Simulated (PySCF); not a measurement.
Calculated NMR data

[PySCF: geometry from GFN2-xTB; shielding tensors at PBE0/pcSseg-1 (GIAO); couplings computed with B3LYP/pcJ-1 (spin–dipole term left out of most H,H and C,H couplings); isolated molecule; relativity neglected; one conformer; equivalent nuclei averaged]

Referencing at the same level of theory: 1H (σ = 31.72 ppm) and 13C (σ = 186.93 ppm) vs TMS. Multiplet labels drop J under 1 Hz and among equivalent protons, and merge close values. Unscaled 3J(H,H) run several per cent high. Where no couplings were computed, multiplicities follow the n + 1 count of equivalent neighbours, and m marks all less simple cases (inequivalent or close neighbours, rings, F or P nearby). Shifts are as computed. Against solution values, carbons near 30 ppm lie about +3 ppm off and those near 130 ppm about +5 ppm (rms about the fit 2.1 ppm; single classes can miss by 10 ppm). Of 1328 compounds with measured shifts, 309 miss one by over three times the rms of a fit or turn the order of signals round; such compounds aren't used in these exercises. Signals without a measured value on file couldn't be tested in this way; 1H shifts scatter by 0.2 ppm about their fit, and single ones miss by 0.5 ppm.

Compound 1 (C5H5N3O). 1H NMR (600 MHz, computed): δ 3.11 (q, J = 7.9 Hz, 2H), 1.63 (t, J = 7.9 Hz, 3H). 13C{1H} NMR (computed): δ 178.8 (C), 161.8 (C), 113.1 (C), 25.0 (CH2), 10.8 (CH3). Structure: SMILES CCc1noc(C#N)n1.

Compound 2 (C6H11NO). 1H NMR (600 MHz, computed): δ 6.76 (m, 1H), 4.11 (m, 1H), 3.93 (m, 1H), 3.77 (s, 3H), 3.43 (br s, 1H), 3.16 (br s, 1H), 2.93 (s, 3H). 13C{1H} NMR (computed): δ 168.2 (C), 143.1 (CH), 87.7 (CH2), 62.7 (CH2), 55.7 (CH3), 30.9 (CH3). Structure: SMILES C=CN(C)C(=C)OC.

Wall times: PBE0/pcSseg-1 NMR shielding (2 runs, 14 to 19 atoms), 31 to 56 s each; B3LYP/pcJ-1 indirect spin-spin coupling (14 atoms), 76 s. They ran on one thread of Arm Neoverse V1 (where recorded). Each time covers all that its run computed. Some hosts were shared with other jobs, which can slow a run.
